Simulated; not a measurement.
Species: C4H10N, net charge -1, singlet state. It need not be the lowest isomer of its formula. Whether it binds its extra electron was not tested at this geometry. SMILES: [N-](CC)CC
Geometry from a B3LYP-D3(BJ)/def2-TZVP optimisation:
```xyz
15

C      2.3246    -0.5384     0.0223
C      0.9470     0.0359     0.3658
N      0.0460    -0.1469    -0.7037
C     -1.1549     0.5692    -0.5244
C     -2.1465     0.0202     0.5445
H      2.2273    -1.6039    -0.2074
H      2.7182    -0.0463    -0.8723
H      3.0411    -0.4186     0.8456
H      1.0886     1.1247     0.6385
H      0.6556    -0.4301     1.3515
H     -0.9911     1.6533    -0.2394
H     -1.7154     0.6004    -1.4759
H     -1.6874     0.0190     1.5374
H     -2.4129    -1.0134     0.2994
H     -3.0671     0.6220     0.5993
```
Charge -1, spin multiplicity 1.

Parts of the frozen-core correlation energy in 6-31G (hartree). Frozen orbitals: 5; correlated occupied orbitals by spin: 16 and 16; virtual: 44 and 44. No spin-orbit coupling. No relativistic terms.

```json
[
 {"term": "reference (HF)", "value": "-211.54162"},
 {"term": "MP2 opposite-spin", "value": "-0.37999"},
 {"term": "MP2 same-spin", "value": "…"},
 {"term": "CCSD correlation", "value": "…"},
 {"term": "(T)", "value": "…"},
 {"term": "T1 diagnostic", "value": "0.012"},
 {"term": "largest doubles amplitude", "value": "0.021"}
]
```

Q: What belongs in the gaps?

A: 
- MP2 same-spin, value: -0.10792
- CCSD correlation, value: -0.54369
- (T), value: -0.01411
